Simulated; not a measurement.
Born–Oppenheimer molecular dynamics of C₃H₈AlNSi (14 atoms, charge 0, multiplicity 1). It starts from a relaxed structure.

Method: RKS r2SCAN-D4/STO-3G.

```json
{"ensemble": "NVT, Langevin thermostat", "time step": "2 fs", "steps asked": "40", "set temperature": "300 K", "friction": "0.02 /fs", "seed": "57168"}
```

First frame:

```xyz
14
Properties=species:S:1:pos:R:3
C -1.962 0.198 1.170
C -1.225 -0.518 0.502
Si 0.186 -0.955 -0.640
N 0.981 -2.400 0.032
C 0.941 0.749 -0.581
Al -0.484 1.806 0.227
H -2.710 0.659 1.804
H -0.392 -1.335 -1.913
H 1.637 -2.099 0.799
H 1.640 -2.768 -0.701
H 1.842 0.741 0.043
H 1.242 1.081 -1.579
H -0.213 2.410 1.576
H -1.495 2.402 -0.710
```

Question: What does the run give?

Answer: All steps were run.

```json
{
  "steps done": "40",
  "time covered": "80 fs",
  "mean temperature over the second half": "301 K",
  "spread of the potential energy over the second half": "4.5 meV per atom",
  "mean potential energy of the second half above the start": "31.2 meV per atom"
}
```

A step of 2 fs is long for free X–H stretches (periods near 10 fs) and can bias their spread and the temperature. A run of 0.08 ps of so small a system gives no equilibrium averages. Limits of this set-up: minimal basis.

Question: What happens to the structure?

Answer: No bond is clearly made or broken; grazing contacts change: C2–Al6 2.45 → 2.62 Å. Pairs count as bonded within 1.25 times the sum of covalent radii (0.12 Å more for H–H). Another seed would give other details.

Question: How do temperature and energy run in time?

Answer: 
```json
{"time (fs)": "0", "T (K)": "279", "potential energy less start (eV)": "0.000"}
{"time (fs)": "6", "T (K)": "153", "potential energy less start (eV)": "0.489"}
{"time (fs)": "12", "T (K)": "180", "potential energy less start (eV)": "0.449"}
{"time (fs)": "18", "T (K)": "273", "potential energy less start (eV)": "0.376"}
{"time (fs)": "24", "T (K)": "283", "potential energy less start (eV)": "0.364"}
{"time (fs)": "30", "T (K)": "172", "potential energy less start (eV)": "0.440"}
{"time (fs)": "36", "T (K)": "254", "potential energy less start (eV)": "0.350"}
{"time (fs)": "42", "T (K)": "246", "potential energy less start (eV)": "0.378"}
{"time (fs)": "48", "T (K)": "268", "potential energy less start (eV)": "0.416"}
{"time (fs)": "54", "T (K)": "333", "potential energy less start (eV)": "0.405"}
{"time (fs)": "60", "T (K)": "327", "potential energy less start (eV)": "0.396"}
{"time (fs)": "66", "T (K)": "305", "potential energy less start (eV)": "0.547"}
{"time (fs)": "72", "T (K)": "258", "potential energy less start (eV)": "0.521"}
{"time (fs)": "78", "T (K)": "329", "potential energy less start (eV)": "0.485"}
```

Run time: 84 s on 1 thread of AMD EPYC 9R45 96-Core Processor (Zen 5), with other jobs on the host, peak memory 0.15 GiB.
